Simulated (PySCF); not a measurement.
## Spin-rotation constants: SMILES C=CC(=C)/C(Br)=C\C, C$_{7}$H$_{9}$Br

Molfile (atoms numbered from 1):
```
C7H9Br
     RDKit          3D

 17 16  0  0  0  0  0  0  0  0999 V2000
    1.9576    1.1423   -0.0755 C   0  0  0  0  0  0  0  0  0  0  0  0
    0.8986    1.0560   -0.8716 C   0  0  0  0  0  0  0  0  0  0  0  0
   -0.0849   -0.0180   -0.8278 C   0  0  0  0  0  0  0  0  0  0  0  0
   -1.1350   -0.0523   -1.6490 C   0  0  0  0  0  0  0  0  0  0  0  0
    0.1280   -1.1054    0.1500 C   0  0  0  0  0  0  0  0  0  0  0  0
    1.1456   -2.5847   -0.5465 Br  0  0  0  0  0  0  0  0  0  0  0  0
   -0.2991   -1.1382    1.4017 C   0  0  0  0  0  0  0  0  0  0  0  0
   -1.0802   -0.0379    2.0374 C   0  0  0  0  0  0  0  0  0  0  0  0
    2.1660    0.4038    0.6808 H   0  0  0  0  0  0  0  0  0  0  0  0
    2.6576    1.9558   -0.1535 H   0  0  0  0  0  0  0  0  0  0  0  0
    0.7150    1.8129   -1.6227 H   0  0  0  0  0  0  0  0  0  0  0  0
   -1.3061    0.7255   -2.3735 H   0  0  0  0  0  0  0  0  0  0  0  0
   -1.8499   -0.8570   -1.6232 H   0  0  0  0  0  0  0  0  0  0  0  0
   -0.0861   -1.9937    2.0279 H   0  0  0  0  0  0  0  0  0  0  0  0
   -0.5495    0.3328    2.9138 H   0  0  0  0  0  0  0  0  0  0  0  0
   -2.0469   -0.4146    2.3701 H   0  0  0  0  0  0  0  0  0  0  0  0
   -1.2376    0.7847    1.3448 H   0  0  0  0  0  0  0  0  0  0  0  0
  1  2  2  0
  2  3  1  0
  3  4  2  0
  3  5  1  0
  5  6  1  0
  5  7  2  0
  7  8  1  0
  1  9  1  0
  1 10  1  0
  2 11  1  0
  4 12  1  0
  4 13  1  0
  7 14  1  0
  8 15  1  0
  8 16  1  0
  8 17  1  0
M  END
```

Computed with GIAO B97-2/pcSseg-1 magnetisability, rotational g tensor and spin-rotation constants, non-relativistic, gas phase (PySCF 2.14.0). Geometry: GFN2-xTB.

The calculation is non-relativistic, which matters for the atoms heavier than Zn.

(1) Give the nuclear spin-rotation constants along the inertial axes (H = +C I·J) beside the isotropic shieldings.

(2) How do the rotational constants and the g tensor change when H9, H10, H11, H12, H13, H14, H15, H16, H17 are replaced by deuterium?

Answers

(1) Rotational constants 1.6794, 1.0043, 0.8659 GHz. A star marks the isotopologue with that one atom substituted, in its own axes.
| atom | isotope | Caa (kHz) | Cbb (kHz) | Ccc (kHz) | mean (kHz) | σ (ppm) |
| --- | --- | --- | --- | --- | --- | --- |
| Br6 | 79Br | 0.849 | 2.679 | 2.296 | 1.941 | 1853.8 |
| H9 | 1H | -0.089 | -0.014 | -0.046 | -0.050 | 26.1 |
| H10 | 1H | -0.115 | -0.022 | -0.028 | -0.055 | 26.3 |
| H11 | 1H | -0.066 | 0.005 | -0.062 | -0.041 | 25.3 |
| H12 | 1H | -0.077 | -0.013 | -0.058 | -0.049 | 26.3 |
| H13 | 1H | -0.124 | -0.036 | -0.015 | -0.058 | 26.3 |
| H14 | 1H | -0.018 | -0.017 | -0.073 | -0.036 | 25.5 |
| H15 | 1H | -0.160 | -0.100 | 0.001 | -0.086 | 30.1 |
| H16 | 1H | -0.185 | -0.015 | -0.058 | -0.086 | 30.1 |
| H17 | 1H | -0.072 | -0.044 | -0.087 | -0.068 | 29.9 |
| C1 | 13C* | 0.421 | 0.334 | 0.278 | 0.344 | 63.1 |
| C2 | 13C* | 0.487 | 0.364 | 0.282 | 0.378 | 47.2 |
| C3 | 13C* | 0.502 | 0.387 | 0.310 | 0.400 | 33.8 |
| C4 | 13C* | 0.449 | 0.326 | 0.281 | 0.352 | 60.6 |
| C5 | 13C* | 0.789 | 0.274 | 0.200 | 0.421 | 48.9 |
| C7 | 13C* | 0.758 | 0.323 | 0.169 | 0.417 | 49.7 |
| C8 | 13C* | 0.221 | 0.162 | 0.122 | 0.169 | 166.2 |

For the geometry as given, no vibrational averaging.

(2) Constants 1.3995, 0.9018, 0.7753 GHz; g -0.0053, -0.0101, -0.0080, against -0.0066, -0.0109, -0.0089 before.

Time and hardware: the PySCF run behind this (17 atoms in its input) took 98 s of wall time on one thread of Arm Neoverse N1, with a peak memory of 1 GiB. The host was shared with other jobs.
